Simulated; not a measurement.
Results of a calculation; reference values are marked as such.
Sg3+, 103 electrons, occupied as [Rn] 5f14 6d2 6f1 (not the ground configuration).

Code: a radial shooting solver on a logarithmic mesh with Libxc functionals. Model: Dirac Kohn-Sham, OLYP, spin-unpolarised, spherical densities, finite nucleus; open shells fill j = l - 1/2 first; Fermi nuclear charge, rms radius 5.97 fm (estimated from 0.836 A^(1/3) + 0.57 fm).

Energy parts (hartree):
total: -40755.1258
kinetic: 54964.5380
electron-nucleus: -109774.6115
Hartree: 14695.1202
exchange-correlation: -640.1725

Orbitals (lengths in bohr, moments of r in powers of bohr; <r^-3> diverges for s and p1/2):
orbital  occ.  eigenvalue (hartree)  <r^-3>  small-component weight
1s1/2       2             -6068.542       -                1.79e-01
2s1/2       2             -1202.215       -                4.35e-02
2p1/2       2             -1168.014       -                4.40e-02
2p3/2       4             -875.1872   59890                3.45e-02
3s1/2       2             -317.7569       -                1.52e-02
3p1/2       2             -301.4029       -                1.53e-02
3p3/2       4             -231.4841   15850                1.25e-02
3d3/2       4             -205.8698    2862                1.24e-02
3d5/2       6             -193.1093    1997                1.17e-02
4s1/2       2             -88.52250       -                5.83e-03
4p1/2       2             -80.70002       -                5.75e-03
4p3/2       4             -61.21608    4519                4.67e-03
4d3/2       4             -48.96950   790.0                4.44e-03
4d5/2       6             -45.64469   532.8                4.21e-03
4f5/2       6             -29.50598   142.1                3.86e-03
4f7/2       8             -28.55082   130.0                3.76e-03
5s1/2       2             -22.37562       -                2.12e-03
5p1/2       2             -19.00276       -                2.02e-03
5p3/2       4             -13.68042    1225                1.59e-03
5d3/2       4              -8.75901   188.4                1.35e-03
5d5/2       6              -7.98497   124.2                1.26e-03
6s1/2       2              -4.52439       -                5.59e-04
6p1/2       2              -3.42342       -                4.72e-04
6p3/2       4              -2.47134   205.9                3.27e-04
5f5/2       6              -2.37849   21.37                8.08e-04
5f7/2       8              -2.24091   19.06                7.72e-04
6d3/2       2              -1.24529   19.39                1.83e-04
6d5/2       0              -1.16764   12.35                1.65e-04
6f5/2       1              -0.42843  0.4650                3.17e-05
6f7/2       0              -0.42548  0.4386                3.14e-05

The highest occupied level is 6f5/2 at -11.658 eV. The configuration is held as typed, so some empty levels lie below it. Summed over all electrons, <r^2> = 64.95 bohr^2, which gives a Langevin (diamagnetic) susceptibility term of -51.4 x 10^-6 cm^3/mol. The density falls to 0.001 e/bohr^3 at r = 4.46 bohr.

Run on one thread of a shared host, so times are rough (Arm Neoverse V1): 0.24 s of CPU time, 0.24 s wall, 16 iterations on 2259 mesh points.
